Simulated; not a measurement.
Species: Ra III. Configuration: [Rn] (the NIST ground configuration). All-electron calculation, scalar-relativistic Kohn-Sham, LB94 model potential, spin-unpolarised, spherical densities, finite nucleus; Fermi nuclear charge, rms radius 5.7211 fm. Program: a radial shooting solver on a logarithmic mesh with Libxc functionals.

Normalised radial functions P(r) = r R(r), r in bohr:

```
   r/bohr * 5d (the largest magnitude, 1.13, reaches the edge; | marks zero)
0.0005701                             *
0.0007788                             *
 0.001072                             *
 0.001465                             *
 0.002002                             *
 0.002757                             *
 0.003766                             *
 0.005145                             *
 0.007085                             *
 0.009679                             *
  0.01322                             *
  0.01821                             |*
  0.02488                             | *
  0.03399                             |  *
   0.0468                             |     *
  0.06394                             |        *
  0.08735                             |         *
   0.1203                             |       *
   0.1643                             *
   0.2245                  *          |
   0.3092              *              |
   0.4224                        *    |
   0.5771                             |             *
   0.7947                             |                          *
    1.086                             |                        *
    1.483                             |             *
    2.043                             |    *
    2.791                             |*
    3.812                             *
     5.25                             *
    7.172                             *
    9.798                             *
```

5d: eigenvalue -89.520 eV, 2 radial nodes at r = 0.165, 0.460 bohr, <r> = 0.989 bohr, 90 % of the charge inside 1.45 bohr.

Run time: the run behind this took 9.8 s on one thread (processor not recorded).
